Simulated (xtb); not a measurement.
xtb input (GFN2-xTB):

```bash
xtb mol.xyz --gfn 2 --sp --chrg 0 --uhf 1
```
mol.xyz:
```
20

C     -1.50511922    -1.16182262    -0.60711457
C     -1.05385231     0.29549713    -0.39746207
C     -2.26096424     1.24245170    -0.46536471
C     -0.31192031     0.45872415     0.88690108
C      1.17387770     0.61369362     0.93121095
C      1.88620200    -0.64841742     0.50936256
C      2.61184473    -0.77819012    -0.59405606
H     -0.65050090    -1.83839045    -0.61166972
H     -2.03508040    -1.27016876    -1.55689935
H     -2.18129826    -1.47219567     0.19335017
H     -0.37257086     0.54927699    -1.21722643
H     -2.96337346     1.02674982     0.34386075
H     -1.95192890     2.28454016    -0.37109740
H     -2.79467310     1.12683054    -1.41158712
H     -0.86033761     0.31827014     1.81266362
H      1.48813928     1.42590519     0.26407860
H      1.48902620     0.88569388     1.94259588
H      1.74539540    -1.50639221     1.16101318
H      2.76520113     0.05509250    -1.27085017
H      3.08159129    -1.71683076    -0.85909487
```

End of the output:

```
         :::::::::::::::::::::::::::::::::::::::::::::::::::::
         ::                     SUMMARY                     ::
         :::::::::::::::::::::::::::::::::::::::::::::::::::::
         :: total energy             -21.509169158418 Eh    ::
         :: gradient norm              0.018090712323 Eh/a0 ::
         :: HOMO-LUMO gap              2.606884032880 eV    ::
         ::.................................................::
         :: SCC energy               -21.852670005101 Eh    ::
         :: -> isotropic ES            0.004028777374 Eh    ::
         :: -> anisotropic ES          0.006634242984 Eh    ::
         :: -> anisotropic XC          0.016325517426 Eh    ::
         :: -> dispersion             -0.012607501439 Eh    ::
         :: repulsion energy           0.343500846682 Eh    ::
         :: add. restraining           0.000000000000 Eh    ::
         :: total charge               0.000000000000 e     ::
         :::::::::::::::::::::::::::::::::::::::::::::::::::::

           -------------------------------------------------
          |                Property Printout                |
           -------------------------------------------------

    * Orbital Energies and Occupations

         #    Occupation            Energy/Eh            Energy/eV
      -------------------------------------------------------------
         1        2.0000           -0.6218141             -16.9204
       ...           ...                  ...                  ...
         9        2.0000           -0.5059822             -13.7685
        10        2.0000           -0.4883767             -13.2894
        11        2.0000           -0.4818605             -13.1121
        12        2.0000           -0.4778958             -13.0042
        13        2.0000           -0.4705757             -12.8050
        14        2.0000           -0.4595803             -12.5058
        15        2.0000           -0.4407601             -11.9937
        16        2.0000           -0.4391973             -11.9512
        17        2.0000           -0.4329799             -11.7820
        18        2.0000           -0.4284147             -11.6578
        19        2.0000           -0.4172730             -11.3546
        20        2.0000           -0.3969446             -10.8014
        21        1.0000           -0.2958632              -8.0508 (HOMO)
        22                         -0.2000620              -5.4440 (LUMO)
        23                          0.0761258               2.0715
        24                          0.1026477               2.7932
        25                          0.1147781               3.1233
        26                          0.1224686               3.3325
        27                          0.1399248               3.8075
        28                          0.1444993               3.9320
        29                          0.1633142               4.4440
        30                          0.1698469               4.6218
        31                          0.1955626               5.3215
        32                          0.2017278               5.4893
       ...                                ...                  ...
        41                          0.6021981              16.3866
      -------------------------------------------------------------
                  HL-Gap            0.0958012 Eh            2.6069 eV
             Fermi-level           -0.2971832 Eh           -8.0868 eV

     #   Z          covCN         q      C6AA      α(0)
     1   6 C        3.753    -0.100    22.472     6.760
     2   6 C        3.849    -0.004    20.625     6.460
     3   6 C        3.754    -0.102    22.512     6.766
     4   6 C        2.892    -0.069    29.721     8.938
     5   6 C        3.805    -0.051    21.489     6.599
     6   6 C        2.887    -0.023    28.569     8.763
     7   6 C        2.834    -0.095    30.369     9.031
     8   1 H        0.925     0.034     2.531     2.488
     9   1 H        0.924     0.035     2.515     2.480
    10   1 H        0.924     0.034     2.525     2.485
    11   1 H        0.924     0.033     2.538     2.491
    12   1 H        0.924     0.035     2.512     2.479
    13   1 H        0.924     0.033     2.539     2.492
    14   1 H        0.924     0.035     2.518     2.482
    15   1 H        0.925     0.022     2.696     2.568
    16   1 H        0.924     0.045     2.381     2.413
    17   1 H        0.924     0.040     2.453     2.449
    18   1 H        0.925     0.030     2.592     2.518
    19   1 H        0.925     0.034     2.528     2.487
    20   1 H        0.925     0.033     2.545     2.495

 Mol. C6AA /au·bohr⁶  :       3086.834821
 Mol. C8AA /au·bohr⁸  :      67362.784542
 Mol. α(0) /au        :         85.641582

Wiberg/Mayer (AO) data.
largest (>0.10) Wiberg bond orders for each atom

 ---------------------------------------------------------------------------
     #   Z sym  total        # sym  WBO       # sym  WBO       # sym  WBO
 ---------------------------------------------------------------------------
     1   6 C    3.994 --    10 H    0.988     8 H    0.987     9 H    0.983
                             2 C    0.971
     2   6 C    3.995 --     4 C    1.056     3 C    0.985     1 C    0.971
                            11 H    0.966
     3   6 C    3.995 --    13 H    0.988    12 H    0.987     2 C    0.985
                            14 H    0.985
     4   6 C    3.299 --     2 C    1.056     5 C    1.052    15 H    0.975
     5   6 C    3.997 --     4 C    1.052     6 C    0.984    17 H    0.962
                            16 H    0.953
     6   6 C    3.986 --     7 C    1.966     5 C    0.984    18 H    0.968
     7   6 C    3.990 --     6 C    1.966    19 H    0.976    20 H    0.975
     8   1 H    0.999 --     1 C    0.987
     9   1 H    0.999 --     1 C    0.983
    10   1 H    0.999 --     1 C    0.988
    11   1 H    0.999 --     2 C    0.966
    12   1 H    0.999 --     3 C    0.987
    13   1 H    0.999 --     3 C    0.988
    14   1 H    0.998 --     3 C    0.985
    15   1 H    0.999 --     4 C    0.975
    16   1 H    0.997 --     5 C    0.953
    17   1 H    0.998 --     5 C    0.962
    18   1 H    0.999 --     6 C    0.968
    19   1 H    0.999 --     7 C    0.976
    20   1 H    0.999 --     7 C    0.975
 ---------------------------------------------------------------------------
Note: The following floating-point exceptions are signalling: IEEE_UNDERFLOW_FLAG IEEE_DENORMAL
normal termination of xtb

Topologies differ in total number of bonds
Writing topology from bond orders to xtbtopo.mol

molecular dipole:
                 x           y           z       tot (Debye)
 q only:       -0.067       0.063      -0.039
   full:       -0.073       0.009      -0.030       0.202
molecular quadrupole (traceless):
                xx          xy          yy          xz          yz          zz
 q only:       -0.152       0.378       0.162       0.476      -0.042      -0.010
  q+dip:       -1.000       0.505      -0.492      -0.921      -0.859       1.493
   full:       -0.607       0.503      -0.065      -0.061      -0.516       0.673

           -------------------------------------------------
          | TOTAL ENERGY              -21.509169158418 Eh   |
          | GRADIENT NORM               0.018090712323 Eh/α |
          | HOMO-LUMO GAP               2.606884032880 eV   |
           -------------------------------------------------

------------------------------------------------------------------------
------------------------------------------------------------------------
 total:
 SCF:
```
